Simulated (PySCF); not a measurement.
Labels have come off several samples. The candidates:

A. SMILES Cl[C@@]12CCC[C@@H]1C2
B. `Cc1ncno1`
C. `C(=C(/C=C)CCl)/C`

Spectrum 1. ¹H NMR (400 MHz, computed): δ 2.18 (m, 1H), 2.11 (m, 1H), 2.06 (m, 1H), 1.68 (m, 1H), 1.65 (m, 1H), 1.46 (m, 1H), 1.22 (m, 1H), 0.94 (m, 1H), 0.64 (m, 1H). ¹³C{¹H} NMR (computed): δ 54.2 (C), 39.9 (CH2), 31.2 (CH), 30.5 (CH2), 24.8 (CH2), 19.1 (CH2).

Spectrum 2. ¹H NMR (400 MHz, computed): δ 6.93 (m, 1H), 6.05 (q, 1H), 5.82 (m, 1H), 5.68 (m, 1H), 4.18 (s, 2H), 2.00 (d, 3H). ¹³C{¹H} NMR (computed): δ 141.9 (C), 140.3 (CH), 135.8 (CH), 123.5 (CH2), 53.1 (CH2), 16.9 (CH3).

Spectrum 3. ¹H NMR (400 MHz, computed): δ 8.32 (s, 1H), 2.79 (s, 3H). ¹³C{¹H} NMR (computed): δ 183.8 (C), 162.7 (CH), 14.6 (CH3).

Computed data (PySCF): GFN2-xTB structure, B3LYP/pcJ-1 coupling constants (spin–dipole term left out of most H,H and C,H couplings), shieldings: GIAO PBE0/pcSseg-1. Averaged over atoms made equivalent by symmetry, fast rotation or ring inversion, non-relativistic, one computed conformer, in vacuum.

References, each an isolated molecule treated in the same way: ¹H (σref 31.72) and ¹³C (σref 186.93) against TMS. Multiplet labels drop J under 1 Hz and among equivalent protons, and merge close values. Unscaled 3J(H,H) run several per cent high. Where no couplings were computed, multiplicities follow the n + 1 count of equivalent neighbours, and m marks all less simple cases (inequivalent or close neighbours, rings, F or P nearby). Shifts are as computed. Against solution values, carbons near 30 ppm lie about +3 ppm off and those near 130 ppm about +5 ppm; carbons on Cl a further +6 ppm (rms about the fit 2.1 ppm; single classes can miss by 10 ppm). Of 1328 compounds with measured shifts, 309 miss one by over three times the rms of a fit or turn the order of signals round; such compounds aren't used in these exercises. Signals without a measured value on file couldn't be tested in this way; 1H shifts scatter by 0.2 ppm about their fit, and single ones miss by 0.5 ppm. Carbons bonded to Cl come out too deshielded.

Q: Match each spectrum to its structure.

A: 1–A, 2–C, 3–B.

- Spectrum 1 (A): 6 ¹³C signals; δC 54.2 is a three-membered-ring carbon; δC 39.9 is an sp3 CH2 in a ring.
- Spectrum 2 (C): 6 ¹³C signals; δC 141.9 is a fully substituted alkene carbon; δC 140.3 is an alkene CH.
- Spectrum 3 (B): 3 ¹³C signals; δC 14.6 is a methyl carbon on an aromatic ring; δH 8.32 is the hydrogen on an aromatic CH between two ring heteroatoms.

Wall time of the runs: B3LYP/pcJ-1 indirect spin-spin coupling (10 atoms), 16 s; PBE0/pcSseg-1 NMR shielding (3 runs, 10 to 16 atoms), 6.9 to 23 s each. They ran on one thread of Arm Neoverse V1 or Arm Neoverse V2 (where recorded). This isn't a like-for-like benchmark. Some hosts were shared with other jobs, which can slow a run.
